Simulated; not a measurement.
A structure relaxed at PBE-D4/def2-SVP, charge 0, doublet:

Cartesian coordinates in Å:
```
C 1.3463 -1.9130 0.7703
C 2.7683 -2.4697 0.7898
C 0.2727 -3.0020 0.7713
C -0.7482 2.2434 1.3710
C -1.7704 1.4617 2.1978
C -1.3985 3.0767 0.2634
C -2.0735 -1.0887 -1.8821
C 1.7856 1.5675 -2.4742
O 1.2044 -1.1005 -0.3984
O 0.2197 1.3397 0.8321
O -1.5602 -0.4157 -0.7548
O 0.4886 1.2061 -2.0591
V 0.0857 0.2722 -0.5908
H 1.2026 -1.2636 1.6689
H 2.9427 -3.1065 -0.1016
H 2.9407 -3.0809 1.6988
H 3.5073 -1.6446 0.7765
H -0.7378 -2.5480 0.7349
H 0.3922 -3.6578 -0.1159
H 0.3430 -3.6297 1.6827
H -0.1810 2.9280 2.0455
H -2.3234 0.7558 1.5439
H -2.5000 2.1438 2.6795
H -1.2634 0.8785 2.9920
H -0.6302 3.5897 -0.3483
H -2.0003 2.4273 -0.4067
H -2.0731 3.8442 0.6935
H -1.6879 -0.6582 -2.8352
H -3.1831 -1.0071 -1.8893
H -1.8087 -2.1711 -1.8556
H 2.1063 2.5235 -1.9991
H 1.7954 1.7154 -3.5771
H 2.5382 0.7835 -2.2237
```

Problem. Give its formula, name or SMILES.

Solution. V(OiPr)2(OMe)2 (C₈H₂₀O₄V).

Problem. Summarise the bond lengths by kind (pairs closer than 1.2 times the sum of covalent radii, bridged metal pairs left out).

Solution. 4 × C–C 1.53 Å; 4 × O–V 1.78 to 1.79 Å; 4 × C–O 1.41 to 1.43 Å; 20 × C–H 1.11 to 1.12 Å. The metal has 4 neighbours: O 1.78 Å, O 1.78 Å, O 1.79 Å, O 1.79 Å.

Time and hardware: the PBE-D4/def2-SVP relaxation behind this (33 atoms in its input) took 2 min (wall time) on one NVIDIA H100 GPU, with 2 threads of AMD EPYC 7R13. The command was `dft run in.yaml --threads 2 --pin off --events-out ev --progress --plain --max-ram 32768MiB --backend cuda --devices 0, --max-vram 18GiB`. The host and GPU were shared with other jobs. The program was a development build.
